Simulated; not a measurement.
Consider the formal exchange of groups at the Si–C bond: `[SiH3]CI` + `C=CB(C)Cl` → `C=CB(C)[SiH3]` + `ClCI`.

Computed with an electronic-structure code on PBE0-D4/def2-TZVP structures; ΔE is electronic, products minus reactants. CCSD(T)/CBS is the MP2 limit (def2-TZVPP, def2-QZVPP) plus CCSD(T) − MP2 in def2-TZVPP, frozen cores. DFT in def2-TZVPP. B3LYP here is the variant with VWN-RPA as its local correlation; programs differ in this. def2 core potentials past Kr. For I outer-core shells are correlated without core-valence functions, which leaves a few kJ/mol of doubt a bond. One conformer a species, not always the lowest.

| level | ΔE (kcal/mol) | difference from CCSD(T)/CBS |
| --- | --- | --- |
| PBE-D4 | 43.7 | -4.4 |
| r2SCAN-D4 | 47.4 | -0.7 |
| PBE0-D4 | 46.0 | -2.1 |
| B3LYP-D4 | 46.2 | -1.9 |
| ωB97X-V | 47.2 | -0.9 |
| ωB97M-V | 48.8 | 0.7 |
| B2PLYP | 47.9 | -0.2 |
| PBE | 43.8 | -4.3 |
| r2SCAN | 47.4 | -0.7 |
| PBE0 | 46.0 | -2.1 |
| B3LYP | 46.2 | -1.9 |
| HF/def2-TZVPP | 50.4 | 2.3 |
| MP2/def2-TZVPP | 50.6 | 2.5 |
| SCS-MP2/def2-TZVPP | 49.4 | 1.3 |
| CCSD/def2-TZVPP | 48.6 | 0.5 |
| CCSD(T)/def2-TZVPP | 48.3 | 0.2 |
| HF/def2-QZVPP | 50.3 | 2.2 |
| MP2/def2-QZVPP | 50.5 | 2.4 |
| SCS-MP2/def2-QZVPP | 49.3 | 1.2 |
| HF/CBS(def2) | 50.3 | 2.2 |
| MP2/CBS(def2) | 50.5 | 2.4 |
| CCSD/CBS(def2) | 48.4 | 0.3 |
| CCSD(T)/CBS | 48.1 | 0 |

Largest T1 diagnostic among the species: 0.012.

From PBE to PBE0 (25 % exact exchange), in def2-TZVPP and without D4, ΔE moves by +2.3 kcal/mol.

CCSD(T)/CBS has its own doubt, a few kJ/mol and more with outer-core shells, so smaller differences from it don't rank the levels.

Wall times of runs on species here (5 to 14 atoms): PBE0-D4/def2-TZVPP single point (4 runs), 1.2 to 3.4 s each; B3LYP-D4/def2-TZVPP single point (4 runs), 1.6 to 5.5 s each; MP2/def2-QZVPP single point (4 runs), 4.9 to 38 s each; PBE0-D4/def2-TZVP vibrational analysis (3 runs), 19 s to 2 min each. They ran on 2 to 4 threads of various Arm Neoverse and Intel Xeon processors. The hosts were shared, so the times are rough. The program was a development build.
